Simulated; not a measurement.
Consider the isomerisation: `N[Si]1(F)[CH2][GeH2]1` → `F[SiH]1C[N]1[GeH3]`.

Program: an electronic-structure code. Geometries: PBE0-D4/def2-TZVP. ΔE: electronic, gas phase. CCSD(T)/CBS adds triple-zeta CCSD(T) − MP2 to the extrapolated MP2 energy (def2 sets, frozen cores). For Ge outer-core shells are correlated without core-valence functions, which leaves a few kJ/mol of doubt a bond. Scalar relativity is left out up to krypton. One conformer a species, not always the lowest.

```csv
species,CCSD(T)/CBS(def2) energy (Eh)
`N[Si]1(F)[CH2][GeH2]1`,-2561.41507
`F[SiH]1C[N]1[GeH3]`,-2561.38243
```

(1) Work out ΔE.

Largest T1 diagnostic among the species: 0.012.

## Answers

(1) ΔE = (-2561.38243) − (-2561.41507) = 0.03264 Eh = +20.5 kcal/mol.

In def2-TZVPP, CCSD(T) changes the Hartree–Fock value by +5.8 kcal/mol (the triples alone add +0.7 kcal/mol) and MP2 changes it by +5.8 kcal/mol.

Wall-clock times of runs on species here (11 atoms): PBE0-D4/def2-TZVPP single point (2 runs), 2.8 to 4.6 s each; CCSD(T)/def2-TZVPP single point (2 runs), 3 to 6 min each. They ran on 4 threads of AMD EPYC 9R14 or Arm Neoverse V1. The hosts were shared, and the program was a development build.
